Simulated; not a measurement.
Values are calculated unless marked as measured or tabulated.
All-electron atom: Hg V in [Xe] 4f14 5d7 6s1 (not the ground configuration).

Level of theory: Dirac Kohn-Sham, PBE, spin-unpolarised, spherical densities, finite nucleus; open shells fill j = l - 1/2 first; Fermi nuclear charge, rms radius 5.4648 fm (a radial shooting solver on a logarithmic mesh with Libxc functionals).

Energy parts (eV):
part                       energy
total                  -534779.61
kinetic                 616534.48
electron-nucleus      -1344678.37
Hartree                 203478.90
exchange-correlation    -10114.62

Orbitals (lengths in bohr, moments of r in powers of bohr; <r^-3> diverges for s and p1/2):
orbital  occ.  eigenvalue (eV)  <r^-3>   <1/r>      <r^2>  small-component weight
1s1/2       2        -83051.76       -   97.50  0.0003810                9.25e-02
2s1/2       2        -14754.40       -   24.02   0.005741                2.12e-02
2p1/2       2        -14162.82       -   23.98   0.004054                2.14e-02
2p3/2       4        -12215.26   21440   19.41   0.005240                1.89e-02
3s1/2       2        -3543.337       -   8.814    0.03725                7.12e-03
3p1/2       2        -3275.839       -   8.729    0.03392                7.06e-03
3p3/2       4        -2844.436    5010   7.537    0.04031                6.36e-03
3d3/2       4        -2399.949   876.5   7.436    0.03086                6.24e-03
3d5/2       6        -2307.501   723.2   7.166    0.03259                6.05e-03
4s1/2       2        -822.2482       -   3.734     0.1800                2.42e-03
4p1/2       2        -707.3478       -   3.625     0.1832                2.33e-03
4p3/2       4        -603.1659    1214   3.212     0.2154                2.06e-03
4d3/2       4        -414.9857   191.2   3.011     0.2262                1.86e-03
4d5/2       6        -395.5558   154.2   2.917     0.2375                1.79e-03
5s1/2       2        -172.2684       -   1.534     0.8996                6.32e-04
4f5/2       6        -153.3695   32.76   2.556     0.2758                1.42e-03
4f7/2       8        -149.1678   31.09   2.519     0.2836                1.39e-03
5p1/2       2        -133.9405       -   1.414      1.037                5.50e-04
5p3/2       4        -115.0608   217.6   1.268      1.236                4.70e-04
5d3/2       4         -61.6422   23.21   1.004      1.929                3.06e-04
5d5/2       3         -59.3335   18.42  0.9729      2.040                2.90e-04
6s1/2       1         -47.3577       -  0.6218      4.832                1.35e-04

The highest occupied level is 6s1/2 at -47.358 eV. The electron density at the nucleus is 2.324e+06 e/bohr^3. The density falls to 0.001 e/bohr^3 at r = 3.33 bohr. Summed over all electrons, <r^2> = 35.99 bohr^2, which gives a Langevin (diamagnetic) susceptibility term of -28.5 x 10^-6 cm^3/mol.

Time and hardware: the calculation behind this took 0.15 s of wall time on one thread of Arm Neoverse V2. The host was shared with other jobs.
